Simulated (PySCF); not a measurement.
Dipole moment and polarisability of `FC(F)=C(F)[C@@H]1C[C@]12C[C@@]2(F)Cl`

Species: C₇H₅ClF₄.
Structure used (PBE0-D3(BJ)/def2-SVP), in Å, numbered top down from 1:
```xyz
17
C7H5ClF4 angstrom
F      2.223    1.182   -3.050
C      2.049    0.593   -1.896
F      3.168    0.490   -1.215
C      0.880    0.136   -1.444
F     -0.204    0.282   -2.212
C      0.668   -0.506   -0.141
C     -0.422   -1.554    0.020
C     -0.581   -0.214    0.608
C     -1.586    0.887    0.679
C     -0.885    0.386    1.905
F      0.039    1.179    2.475
Cl    -1.761   -0.545    3.106
H      1.579   -0.633    0.451
H     -1.021   -1.791   -0.863
H     -0.221   -2.389    0.697
H     -2.643    0.638    0.552
H     -1.281    1.876    0.322
```

Level: CAM-B3LYP/def2-SVPD (PySCF), static field, nuclei fixed, core orbitals frozen in the response. The polarisability tensor in these axes (au):

```
x   102.84   6.56 -21.36
y     6.56  84.32  -7.43
z   -21.36  -7.43 105.13
```

Problem. Diagonalise the tensor; give its mean and Δα, where Δα² is half the sum of the squared differences of the eigenvalues.

Solution. Principal values 81.89, 82.75 and 127.64 au; mean 97.43 au = 14.44 Å³ = 16.06 × 10⁻⁴⁰ C²·m²/J; Δα = 45.33 au (47 % of the mean).

Problem. What is the dipole moment, and where does it point?

Solution. (-0.67, -1.13, -0.67) D, 1.47 D in size, pointing from the negative to the positive side. Measured along this direction, the outermost atoms are F11 at the negative end and H14 at the positive end.

Problem. Form Σ f/ω² (atomic units) for the 10 lowest TDDFT singlets, given as eV and f, and set it beside the mean polarisability, which is this sum over all singlets: 6.35, 0.0175; 6.76, 0.1604; 7.04, 0.0069; 7.19, 0.4508; 7.55, 0.0290; 7.83, 0.0292; 7.87, 0.0123; 7.93, 0.0289; 8.10, 0.0366; 8.23, 0.0830.

Solution. They add up to 12.01 au, 12.3 % of the 97.43 au; the largest single term is 6.45 au, from the state at 7.19 eV. Terms in order: 0.32, 2.60, 0.10, 6.45, 0.38, 0.35, 0.15, 0.34, 0.41, 0.91 au. Higher excitations give the rest. The strengths listed sum to 0.855.

Problem. Molar refractivity from α?

Solution. Lorentz–Lorenz: R = (4π/3)N_A α = 2.5225 cm³/(mol·Å³) × 14.44 Å³ = 36.4 cm³/mol, in the limit of long wavelengths.

Problem. How large is μ²/3kT at 350 K beside α?

Solution. In Gaussian units μ²/3kT = 14.93 Å³ against 14.44 Å³, a ratio of 1.03; the Debye molar polarisation (4π/3)N_A(α + μ²/3kT) is 74.1 cm³/mol, leaving out the vibrational part.

Problem. What are the principal values of the traceless quadrupole moment, Θ = ½Σq(3rr − r²1), about the centre of nuclear charge?

Solution. -12.83, 3.17, 9.66 D·Å. The values depend on the origin, since the dipole doesn't vanish. The electronic extent ⟨r²⟩ about the same centre is 2821 bohr², a root-mean-square distance of 2.81 Å for the 100 electrons.

Problem. What depolarisation ratio follows for Rayleigh scattering of linearly polarised light, taking the static tensor?

Solution. ρ = 3Δα²/(45ᾱ² + 4Δα²) = 6164.9/(427147 + 8219.9) = 0.0142.

The structure is a single PBE0-D3(BJ)/def2-SVP conformer in the gas phase; no vibrational or solvent corrections.

These values come from a run that also computed excited states. On an Intel Xeon Platinum 8488C with 2 threads, no GPU, shared host with 96 logical CPUs at a one-minute load of 20, this took 68 s wall, 2.5 min CPU (with the writing of density and orbital grids) and 2.0 GiB of memory at its peak.
